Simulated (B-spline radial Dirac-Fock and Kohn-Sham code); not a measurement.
**Ionisation of each subshell: Cf**

System: the free californium atom, [Rn] 5f9 6d1 7s2 (not the ground configuration); nuclear rms radius 5.8435 fm (A = 251).

The computed values come from a B-spline atomic structure program: relaxed Dirac-Fock hole states (ΔSCF) with Breit and QED corrections and a finite nucleus. No correlation. Energies are counted from the vacuum level.

All terms are in eV, carry their sign (relaxation lowers the binding energy) and add up to the binding energy; ⟨r⟩ is the mean radius of the orbital in the initial state.

```csv
subshell,−ε (Koopmans),relaxation,Gaunt,retardation,QED,binding energy,⟨r⟩ (bohr)
K,135980.7,-113.85,-664.70,64.73,-321.64,134945.2,0.012
L1,26231.8,-69.37,-83.71,6.68,-55.53,26029.8,0.051
L2,25327.6,-75.71,-140.29,12.61,-6.16,25118.0,0.041
L3,20056.3,-68.25,-85.66,21.18,-7.65,19915.9,0.052
M1,6848.8,-41.06,-17.07,1.41,-13.02,6779.1,0.133
M2,6436.0,-42.85,-28.36,2.04,-1.84,6364.9,0.125
M3,5190.0,-38.72,-16.78,4.38,-2.11,5136.7,0.145
M4,4549.8,-42.70,-12.61,1.27,0.86,4496.7,0.125
M5,4308.5,-41.39,-8.90,1.39,0.28,4259.9,0.130
N1,1860.1,-21.21,-4.08,0.34,-3.53,1831.6,0.289
N2,1668.9,-21.47,-6.86,0.46,-0.42,1640.6,0.286
N3,1329.8,-19.28,-3.64,1.08,-0.51,1307.5,0.323
N4,1028.0,-19.70,-2.18,0.18,0.26,1006.6,0.317
N5,966.8,-19.08,-1.27,0.22,0.12,946.8,0.328
N6,568.9,-20.25,-0.04,-0.11,0.26,548.8,0.313
N7,552.3,-19.90,0.38,-0.10,0.20,532.9,0.318
O1,444.3,-10.25,-0.94,0.07,-0.91,432.2,0.594
O2,364.3,-9.93,-1.55,0.09,-0.07,352.8,0.614
O3,278.8,-8.64,-0.72,0.25,-0.10,269.5,0.690
O4,158.9,-7.75,-0.28,0.02,0.08,150.9,0.760
O5,145.7,-7.36,-0.09,0.03,0.05,138.4,0.788
"O6,7",15.93,-4.73,0.15,-0.03,0.05,11.36,1.141
P1,71.72,-3.27,-0.16,0.01,-0.18,68.12,1.312
P2,45.39,-2.93,-0.24,0.01,0.00,42.22,1.449
P3,30.44,-2.19,-0.08,0.03,0.00,28.20,1.708
"P4,5",4.73,-0.59,0.01,0.00,0.01,4.17,3.179
Q1,6.11,-0.31,-0.01,0.00,-0.01,5.78,3.962
```

For the deepest level, K (1s), the Breit terms make up -0.445 % of the binding energy, QED -0.238 % and orbital relaxation -0.084 %.

Spin-orbit splittings: 2p 5202.1 eV, 3p 1228.2 eV, 3d 236.8 eV, 4p 333.1 eV, 4d 59.80 eV, 4f 15.86 eV, 5p 83.25 eV, 5d 12.58 eV.
